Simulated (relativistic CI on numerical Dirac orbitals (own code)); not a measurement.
**Electric-dipole lines of At⁸⁴⁺**

Method of calculation: Dirac equation for one electron, model QED (radiative potential, 1s self-energy scaled to tabulated hydrogen-like ionisation energies) (own radial code, finite nucleus).

CI space: 1s, 2s, 2p, 3s, 3p, 3d, 4s, 4p, 4d, 4f, 5s, 5p, 5d, 5f, 5g, 6s, 6p, 6d. Levels of other configurations are missing.

| λ vac (Å) | Lower | Upper | A (s⁻¹) | log gf | S velocity/length |
| --- | --- | --- | --- | --- | --- |
| 0.1464 | 1s 2S_1/2 [1] | 2p 2P°_3/2 [4] | 2.93e+16 | -0.42 | 1.00 |
| 0.1520 | 1s 2S_1/2 [1] | 2p 2P°_1/2 [2] | 3.42e+16 | -0.63 | 1.00 |
| 0.5640 | 2p 2P°_1/2 [2] | 4d 2D_3/2 [12] | 1.17e+15 | -0.65 | 1.00 |
| 0.6540 | 2p 2P°_3/2 [4] | 4d 2D_5/2 [15] | 1.08e+15 | -0.38 | 1.00 |
| 0.7280 | 2p 2P°_1/2 [2] | 3d 2D_3/2 [7] | 3.30e+15 | 0.02 | 1.00 |
| 0.7299 | 2s 2S_1/2 [3] | 3p 2P°_3/2 [8] | 9.51e+14 | -0.52 | 1.00 |
| 0.7724 | 2s 2S_1/2 [3] | 3p 2P°_1/2 [5] | 1.59e+15 | -0.55 | 1.00 |
| 0.8764 | 2p 2P°_3/2 [4] | 3d 2D_5/2 [9] | 3.32e+15 | 0.36 | 1.00 |
| 0.8922 | 2p 2P°_3/2 [4] | 3d 2D_3/2 [7] | 5.47e+14 | -0.58 | 1.00 |
| 1.5156 | 3p 2P°_1/2 [5] | 5d 2D_3/2 [19] | 1.56e+14 | -0.67 | 1.00 |
| 1.6977 | 3d 2D_3/2 [7] | 5f 2F°_5/2 [21] | 2.40e+14 | -0.21 | 1.00 |
| 1.6982 | 3p 2P°_3/2 [8] | 5d 2D_5/2 [22] | 1.80e+14 | -0.33 | 1.00 |
| 1.7516 | 3d 2D_5/2 [9] | 5f 2F°_7/2 [24] | 2.38e+14 | -0.06 | 1.00 |
| 2.1066 | 3p 2P°_1/2 [5] | 4d 2D_3/2 [12] | 2.82e+14 | -0.12 | 1.00 |
| 2.1112 | 3s 2S_1/2 [6] | 4p 2P°_3/2 [13] | 1.09e+14 | -0.53 | 1.00 |
| 2.2614 | 3s 2S_1/2 [6] | 4p 2P°_1/2 [10] | 2.09e+14 | -0.49 | 1.00 |
| 2.4504 | 3d 2D_3/2 [7] | 4f 2F°_5/2 [14] | 7.04e+14 | 0.58 | 1.00 |
| 2.4513 | 3p 2P°_3/2 [8] | 4d 2D_5/2 [15] | 3.63e+14 | 0.29 | 1.00 |
| 2.5511 | 3d 2D_5/2 [9] | 4f 2F°_7/2 [16] | 7.16e+14 | 0.75 | 1.00 |
| 2.5782 | 3d 2D_5/2 [9] | 4f 2F°_5/2 [14] | 4.70e+13 | -0.55 | 1.00 |
| 2.7144 | 3p 2P°_3/2 [8] | 4s 2S_1/2 [11] | 1.44e+14 | -0.50 | 1.00 |
| 3.4733 | 4p 2P°_3/2 [13] | 6d 2D_5/2 [30] | 4.50e+13 | -0.31 | 1.00 |
| 4.0159 | 2s 2S_1/2 [3] | 2p 2P°_3/2 [4] | 3.30e+13 | -0.50 | 1.00 |
| 4.6188 | 4p 2P°_1/2 [10] | 5d 2D_3/2 [19] | 5.04e+13 | -0.19 | 1.00 |
| 4.9965 | 4s 2S_1/2 [11] | 5p 2P°_1/2 [17] | 4.82e+13 | -0.44 | 1.00 |
| 5.2770 | 4d 2D_3/2 [12] | 5f 2F°_5/2 [21] | 1.28e+14 | 0.51 | 1.00 |
| 5.2786 | 4p 2P°_3/2 [13] | 5d 2D_5/2 [22] | 7.48e+13 | 0.27 | 1.00 |
| 5.4634 | 4f 2F°_5/2 [14] | 5g 2G_7/2 [23] | 2.19e+14 | 0.89 | 1.00 |
| 5.4640 | 4d 2D_5/2 [15] | 5f 2F°_7/2 [24] | 1.35e+14 | 0.68 | 1.00 |
| 5.5502 | 4f 2F°_7/2 [16] | 5g 2G_9/2 [25] | 2.22e+14 | 1.01 | 1.00 |
| 5.9046 | 4p 2P°_3/2 [13] | 5s 2S_1/2 [18] | 4.79e+13 | -0.30 | 1.00 |
| 8.6031 | 5p 2P°_1/2 [17] | 6d 2D_3/2 [28] | 1.36e+13 | -0.22 | 1.00 |
| 9.7238 | 5p 2P°_3/2 [20] | 6d 2D_5/2 [30] | 2.21e+13 | 0.27 | 1.00 |
| 10.953 | 5p 2P°_3/2 [20] | 6s 2S_1/2 [27] | 1.92e+13 | -0.16 | 1.00 |
| 13.300 | 3p 2P°_1/2 [5] | 3d 2D_3/2 [7] | 3.72e+12 | -0.40 | 1.00 |
| 13.467 | 3s 2S_1/2 [6] | 3p 2P°_3/2 [8] | 5.40e+12 | -0.23 | 1.00 |
| 31.850 | 4p 2P°_1/2 [10] | 4d 2D_3/2 [12] | 1.16e+12 | -0.15 | 1.00 |
| 32.247 | 4s 2S_1/2 [11] | 4p 2P°_3/2 [13] | 1.34e+12 | -0.08 | 1.00 |
| 62.856 | 5p 2P°_1/2 [17] | 5d 2D_3/2 [19] | 4.16e+11 | -0.01 | 1.00 |
| 63.635 | 5s 2S_1/2 [18] | 5p 2P°_3/2 [20] | 4.41e+11 | 0.03 | 1.01 |
| 109.56 | 6p 2P°_1/2 [26] | 6d 2D_3/2 [28] | 1.73e+11 | 0.10 | 1.00 |
| 110.91 | 6s 2S_1/2 [27] | 6p 2P°_3/2 [29] | 1.77e+11 | 0.12 | 1.01 |
| 117.25 | 4p 2P°_3/2 [13] | 4d 2D_5/2 [15] | 2.90e+10 | -0.45 | 1.00 |
| 228.74 | 5p 2P°_3/2 [20] | 5d 2D_5/2 [22] | 1.07e+10 | -0.30 | 1.00 |
| 395.63 | 6p 2P°_3/2 [29] | 6d 2D_5/2 [30] | 4.56e+09 | -0.19 | 1.00 |

Terms are leading LS components. Brackets give the number of a level in order of energy, since labels repeat. The list gives strong lines, with weight on those to low levels. Levels whose partners in the same complex of configurations lie outside the list can be far off, and so can their lines. Rates are taken at the computed energies, electric ones in the length gauge. A velocity-to-length ratio far from 1 marks an uncertain rate.

Timing: a run of the calculation behind this needed 1.3 s (wall time) on one thread (processor not recorded).
